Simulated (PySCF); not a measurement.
W(CO)6, C₆O₆W (singlet state).
Geometry (PBE0-D3(BJ)/def2-SVP, Å), atoms numbered from 1 in this order:
```xyz
13
C6O6W angstrom
W      0.001    0.000    0.000
C     -0.012   -0.004    2.072
O     -0.019   -0.006    3.214
C      0.011    0.004   -2.072
O      0.017    0.007   -3.214
C      2.073    0.008    0.005
O      3.215    0.013    0.007
C     -2.071   -0.009   -0.007
O     -3.213   -0.014   -0.011
C     -0.011    2.072    0.002
O     -0.017    3.214    0.004
C      0.011   -2.072   -0.001
O      0.017   -3.214   -0.001
```

Level of theory: PBE0-D3(BJ)/def2-SVP geometry optimisation, gas phase, def2 core potentials past Kr in PySCF 2.14.0.

(1) Which atoms are bound to W1, and at what distances?

(2) List the angles at W1.

(3) What is the shape at W1?

(4) What are the other bond lengths?

(5) Give some angles away from the centre.

(6) What are the rotational constants (commonest isotopes, rigid rotor)?

Results:

(1) 6 atoms: C2 2.072 Å, C8 2.072 Å, C10 2.072 Å, C12 2.072 Å, C6 2.072 Å, C4 2.072 Å. The nearest atom not counted as bound is O3, at 3.21 Å (others tie with it).

(2) 
```json
{"angle": "C10–W1–C12", "degrees": "180.0", "distance of the outer atoms (Å)": "4.14"}
{"angle": "C2–W1–C4", "degrees": "179.9", "distance of the outer atoms (Å)": "4.14"}
{"angle": "C6–W1–C8", "degrees": "179.9", "distance of the outer atoms (Å)": "4.14"}
{"angle": "C2–W1–C6", "degrees": "90.2", "distance of the outer atoms (Å)": "2.94"}
{"angle": "C6–W1–C10", "degrees": "90.1", "distance of the outer atoms (Å)": "2.93"}
{"angle": "C4–W1–C8", "degrees": "90.1", "distance of the outer atoms (Å)": "2.93"}
{"angle": "C4–W1–C12", "degrees": "90.1", "distance of the outer atoms (Å)": "2.93"}
{"angle": "C2–W1–C10", "degrees": "90.1", "distance of the outer atoms (Å)": "2.93"}
{"angle": "C8–W1–C12", "degrees": "90.0", "distance of the outer atoms (Å)": "2.93"}
{"angle": "C4–W1–C10", "degrees": "89.9", "distance of the outer atoms (Å)": "2.93"}
{"angle": "C6–W1–C12", "degrees": "89.9", "distance of the outer atoms (Å)": "2.93"}
{"angle": "C2–W1–C12", "degrees": "89.9", "distance of the outer atoms (Å)": "2.93"}
{"angle": "C8–W1–C10", "degrees": "89.9", "distance of the outer atoms (Å)": "2.93"}
{"angle": "C2–W1–C8", "degrees": "89.8", "distance of the outer atoms (Å)": "2.93"}
{"angle": "C4–W1–C6", "degrees": "89.8", "distance of the outer atoms (Å)": "2.93"}
```

(3) Octahedral: the three widest angles are 180.0°, 179.9° and 179.9°, the others run from 89.8° to 90.2°.

(4) C2–O3 and 5 like bonds 1.142 Å.

(5) W1–C2–O3 180.0°.

(6) A = 583.7, B = 583.1, C = 581.8 MHz: a spherical top.

Point group: Oh (tolerance 0.08 Å). Charge 0, singlet. Not checked by PBE0-D3(BJ)/def2-SVP frequencies.

Time: 50 s wall, 2.2 min CPU; peak memory 1.1 GiB. Hardware: an AMD EPYC 9R45 with 2 threads, no GPU, shared host with 96 logical CPUs at a one-minute load of 40. This is the geometry optimisation.
